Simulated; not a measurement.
The numbers below are computed, except where a source is named.
Te IV, 49 electrons, occupied as [Kr] 4d10 5p1 6p2 (not the ground configuration). Level of theory: scalar-relativistic Kohn-Sham, r2SCAN, spin-polarised, spherical densities, finite nucleus; open shells are filled with parallel spins first (spin-orbit coupling, left out, can overturn this in heavy ions); meta-GGA in the generalised Kohn-Sham scheme; Fermi nuclear charge, rms radius 4.7423 fm (a radial shooting solver on a logarithmic mesh with Libxc functionals).

Unscreened Slater integrals over Kohn-Sham orbitals (cm^-1). They are taken over the spin-up orbitals. Empty in this configuration: 5s.

integral,value
"F0(6p,6p)",46377
"F2(6p,6p)",25444
"F0(6p,5p)",56599
"F2(6p,5p)",18653
"G0(6p,5p)",3918.8
"G2(6p,5p)",5576.4
"F0(6p,4d)",61914
"F2(6p,4d)",9778.4
"G1(6p,4d)",2539.2
"G3(6p,4d)",2582.5
"F0(6p,4p)",62529
"F2(6p,4p)",8461.6
"G0(6p,4p)",1545.3
"G2(6p,4p)",2104.6
"F0(6p,5s)",57833
"G1(6p,5s)",6585.3
"F0(5p,5p)",94156
"F2(5p,5p)",51348
"F0(5p,4d)",116170
"F2(5p,4d)",35358
"G1(5p,4d)",11610
"G3(5p,4d)",10911
"F0(5p,4p)",118400
"F2(5p,4p)",30675
"G0(5p,4p)",6255.1
"G2(5p,4p)",8133.6
"F0(5p,5s)",99975
"G1(5p,5s)",67290
"F0(4d,4d)",207430
"F2(4d,4d)",105350
"F4(4d,4d)",69917
"F0(4d,4p)",222210
"F2(4d,4p)",113170
"G1(4d,4p)",143940
"G3(4d,4p)",89195
"F0(4d,5s)",129760
"G2(4d,5s)",17466
"F0(4p,4p)",240730
"F2(4p,4p)",126730
"F0(4p,5s)",132710
"G1(4p,5s)",10231
"F0(5s,5s)",107470

Derived for the open shells (J is the average intra-shell exchange parameter used in DFT+U). 5p: J = F2/5 = 10270 cm^-1. 6p: J = F2/5 = 5089 cm^-1.

Cost: the calculation behind this took 0.25 s (wall time) on one thread (processor not recorded).
